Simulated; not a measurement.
Reaction (formal exchange of groups at a C–C bond): `CC1CCCS1` + `[BH]1[NH][SnH2]1` → `[CH3][SnH]1[BH][NH]1` + `C1CCSC1`

Isolated molecules relaxed with PBE0-D4/def2-TZVP; ΔE leaves out vibrations. CCSD(T)/CBS is the MP2 limit (def2-TZVPP, def2-QZVPP) plus CCSD(T) − MP2 in def2-TZVPP, frozen cores. Functionals use def2-TZVPP. def2 core potentials past Kr. For Sn outer-core shells are correlated without core-valence functions, which leaves a few kJ/mol of doubt a bond.

`CC1CCCS1`:

Cartesian coordinates in Å:
```
C -2.050 -0.799 0.141
C -0.684 -0.477 -0.425
C -0.174 0.914 -0.079
C 1.330 0.901 -0.279
C 1.847 -0.324 0.461
S 0.596 -1.622 0.214
H -2.801 -0.114 -0.267
H -2.047 -0.704 1.230
H -2.358 -1.816 -0.108
H -0.708 -0.591 -1.514
H -0.670 1.673 -0.693
H -0.409 1.131 0.969
H 1.559 0.810 -1.346
H 1.807 1.814 0.085
H 1.953 -0.123 1.530
H 2.808 -0.671 0.080
```

`[BH]1[NH][SnH2]1`:

Cartesian coordinates in Å:
```
B -0.707 0.671 -0.821
N -0.569 0.629 0.503
Sn 0.820 -0.869 -0.237
H -1.262 1.176 -1.741
H -0.979 1.115 1.286
H 0.363 -2.310 0.578
H 2.334 -0.411 0.431
```

`[CH3][SnH]1[BH][NH]1`:

Cartesian coordinates in Å:
```
C -1.398 0.617 1.018
Sn -0.296 -0.883 -0.056
B 1.066 -0.383 -1.759
N 1.588 0.050 -0.606
H -0.900 0.836 1.963
H -2.407 0.255 1.225
H -1.461 1.523 0.417
H 0.135 -2.096 1.090
H 1.233 -0.447 -2.935
H 2.440 0.528 -0.355
```

`C1CCSC1`:

Z-matrix (Å, degrees):
```
C
C 1 1.520
C 1 1.520 2 106.3
H 1 1.093 2 111.2 3 -122.5
H 1 1.094 2 109.7 3 118.4
S 2 1.822 1 106.1 3 -37.7
H 2 1.092 1 111.2 3 81.0
H 2 1.090 1 112.6 3 -157.0
C 3 1.520 1 106.3 2 49.4
H 3 1.094 1 109.6 2 -69.1
H 3 1.093 1 112.3 2 171.2
H 9 1.092 3 111.2 1 81.0
H 9 1.090 3 112.6 1 -157.0
```

| level | ΔE (kcal/mol) | difference from CCSD(T)/CBS |
| --- | --- | --- |
| LDA (SPW92) | -1.9 | 3.5 |
| r2SCAN-D4 | -4.3 | 1.1 |
| r2SCANh-D4 | -4.2 | 1.2 |
| RPA@PBE/def2-TZVPP | -4.1 | 1.3 |
| HF/def2-TZVPP | -3.9 | 1.5 |
| SCS-MP2/def2-TZVPP | -4.9 | 0.5 |
| CCSD(T)/def2-TZVPP | -4.5 | 0.9 |
| HF/def2-QZVPP | -4.0 | 1.4 |
| HF/CBS(def2) | -4.0 | 1.4 |
| CCSD/CBS(def2) | -5.3 | 0.1 |
| CCSD(T)/CBS | -5.4 | 0 |

**Question.** What do rigid-rotor, harmonic-oscillator terms from PBE0-D4/def2-TZVP frequencies (298.15 K, 1 bar) make of the CCSD(T)/CBS value? (An estimate is asked.)

**Answer.** Computed: ΔZPE = +1.0 kcal/mol, ΔH = -4.0 kcal/mol, ΔS = 12 J/(mol·K), ΔG = -4.9 kcal/mol.

Largest T1 diagnostic among the species: 0.016.

At CCSD(T), def2-SVP lies +5.4 kcal/mol from the extrapolated value and def2-TZVPP +0.9 kcal/mol. The D4 term adds +1.0 kcal/mol with B3LYP and +0.5 kcal/mol with PBE0; it sums over pairs of atoms, weighted by their polarisabilities, and B3LYP, whose exchange is more repulsive, gets the larger term.

B3LYP here is the variant with VWN-RPA as its local correlation; programs differ in this.

CCSD(T)/CBS has its own doubt, a few kJ/mol and more with outer-core shells, so smaller differences from it don't rank the levels.

Wall times of runs on species here (7 to 16 atoms): PBE0-D4/def2-TZVPP single point (4 runs), 1.5 to 3.5 s each on 2 to 4 threads, plus one NVIDIA H100 GPU for one of the runs; CCSD(T)/def2-SVP single point (4 runs), 1.7 to 6.5 s each on 2 to 4 threads, plus one NVIDIA H100 GPU for one of the runs; r2SCAN-D4/def2-TZVPP single point (4 runs), 2.1 to 6 s each on 2 to 4 threads, plus one NVIDIA H100 GPU for one of the runs; MP2/def2-QZVPP single point (4 runs), 4.5 to 34 s each on 2 to 4 threads, plus one NVIDIA H100 GPU for one of the runs; CCSD(T)/def2-TZVPP single point (4 runs), 6 s to 3.8 min each on 2 to 4 threads, plus one NVIDIA H100 GPU for one of the runs; PBE0-D4/def2-TZVP vibrational analysis (4 runs), 64 s to 3.5 min each on 2 to 4 threads, plus one NVIDIA H100 GPU for one of the runs. They ran on various AMD EPYC, Arm Neoverse and Intel Xeon processors. The hosts and some GPUs were shared, and the program was a development build.
